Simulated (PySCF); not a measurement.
A TDDFT job was run through a driver script with this input:

```
{"job": {"kind": "uv", "xc": "wB97X-D", "basis": "def2-SVPD", "nstates": 8, "ntriplets": 3}, "charge": 0, "multiplicity": 1}
C      2.784012     0.288096     0.959408
C      1.664167     0.069359     0.572994
Si    -0.078591    -0.228567    -0.028069
Si     0.011952    -2.271589    -1.145583
Si    -1.343248    -0.274249     1.939418
Si    -0.531432     1.598008    -1.407177
O     -0.241665     2.976979    -0.587827
H      3.765060     0.463391     1.300087
H      0.420231    -3.372610    -0.271948
H     -1.314322    -2.620651    -1.665785
H      0.926120    -2.279543    -2.289270
H     -0.973010    -1.380979     2.825697
H     -1.244783     0.950969     2.736517
H     -2.764774    -0.451163     1.621767
H      0.251884     1.604427    -2.650279
H     -1.942080     1.784215    -1.732166
H      0.603482     3.155937    -0.187693
```

Its output, with some lines taken out ([cut]):

```
coarse grid: 15960 points
cycle   1  E = -1314.5538929659  dE =  3.243e-01  |g| = 7.262e-01  |ddm| = 7.111e+00
cycle   2  E = -1314.5282959925  dE =  2.560e-02  |g| = 8.658e-01  |ddm| = 1.978e+00
cycle   3  E = -1314.6718911684  dE = -1.436e-01  |g| = 6.937e-02  |ddm| = 9.013e-01
cycle   4  E = -1314.6730576234  dE = -1.166e-03  |g| = 2.795e-02  |ddm| = 2.693e-01
cycle   5  E = -1314.6732972717  dE = -2.396e-04  |g| = 8.593e-03  |ddm| = 9.483e-02
cycle   6  E = -1314.6733148693  dE = -1.760e-05  |g| = 4.613e-03  |ddm| = 2.689e-02
cycle   7  E = -1314.6733208983  dE = -6.029e-06  |g| = 7.661e-04  |ddm| = 1.134e-02
final grid: 135048 points
cycle   8  E = -1314.8552220272  dE = -7.348e-05  |g| = 3.124e-03  |ddm| = 1.375e-01
cycle   9  E = -1314.8552240697  dE = -2.043e-06  |g| = 2.057e-03  |ddm| = 1.692e-02
cycle  10  E = -1314.8552249106  dE = -8.409e-07  |g| = 8.768e-04  |ddm| = 3.772e-03
cycle  11  E = -1314.8552250837  dE = -1.731e-07  |g| = 3.011e-04  |ddm| = 1.967e-03
cycle  12  E = -1314.8552251106  dE = -2.687e-08  |g| = 9.049e-05  |ddm| = 8.332e-04
cycle  13  E = -1314.8552251129  dE = -2.337e-09  |g| = 3.449e-05  |ddm| = 2.098e-04
cycle  14  E = -1314.8552251133  dE = -3.724e-10  |g| = 7.347e-06  |ddm| = 7.783e-05
converged SCF energy = -1314.8552251133

[cut]

Singlet excitations
state   eV       nm        f      main configurations
  1   5.7889    214.2   0.01099   H->L 0.79
  2   5.9100    209.8   0.00502   H-1->L 0.22, H-1->L+3 0.14, H->L+1 0.14
[cut]
[cut]
  5   6.3129    196.4   0.03230   H->L+1 0.45, H->L+3 0.24
  6   6.4130    193.3   0.04640   H-1->L 0.33, H-1->L+3 0.21, H-1->L+2 0.15
[cut]
  8   6.8292    181.6   0.07289   H-1->L+2 0.43, H-1->L+4 0.20

Triplet excitations (Tamm-Dancoff, eV): 5.0007 5.3100 5.4729
```

Level of theory: TDDFT wB97X-D/def2-SVPD, vertical, gas phase, core orbitals frozen in the response in PySCF. One conformer (not necessarily the lowest) at the GFN2-xTB geometry, without solvent, vibrations or thermal averaging.

Problem. What stood in the cut lines?

Solution. 
```
Static polarisability (au): isotropic 142.386, principal 139.971 141.813 145.374
  3   6.0965    203.4   0.02538   H->L+1 0.19, H-1->L+3 0.16, H-1->L 0.13
  4   6.2451    198.5   0.01996   H-1->L+1 0.15, H->L+4 0.13, H-1->L+4 0.13
  7   6.6348    186.9   0.03611   H->L+2 0.39, H-1->L+1 0.28, H->L+4 0.10
```

Problem. How much of the mean polarisability do the listed states account for?

Solution. The sum over states Σ f/ΔE² (ΔE in hartree) gives 4.43 au, 3% of the total; the rest comes from higher roots of the same response equations.

Problem. Give the mean polarisability in Å³.

Solution. 142.39 au × 0.148185 = 21.10 Å³.

Problem. What transition dipole goes with state 8?

Solution. |μ|² = 3f / (2ΔE) = 3 × 0.0729 / (2 × 0.2510) = 0.436 au, so |μ| = 1.68 D.

Problem. Which species is it?

Solution. `C#C[Si]([SiH3])([SiH3])[SiH2]O` (C2H10OSi4), point group C1.

The SCF starts on a coarse grid; the energy jumps when the final grid takes over, and dE counts afresh there. H and L stand for HOMO and LUMO.

Hardware: an Arm Neoverse N1 with one thread, shared host with 64 logical CPUs at a one-minute load of 62. Cost: 2.2 min (grids of density and orbitals included), 1.0 GiB resident at most.

The values belong to the conformer `[CH:1]#[C:2][Si:3]([SiH3:4])([SiH3:5])[SiH2:6][OH:7]`: C2–Si3–Si6–O7 -53°, H–O7–Si6–Si3 56°.

Note: wB97X-D ran without an empirical dispersion term, which enters the total energy and its gradient alone.
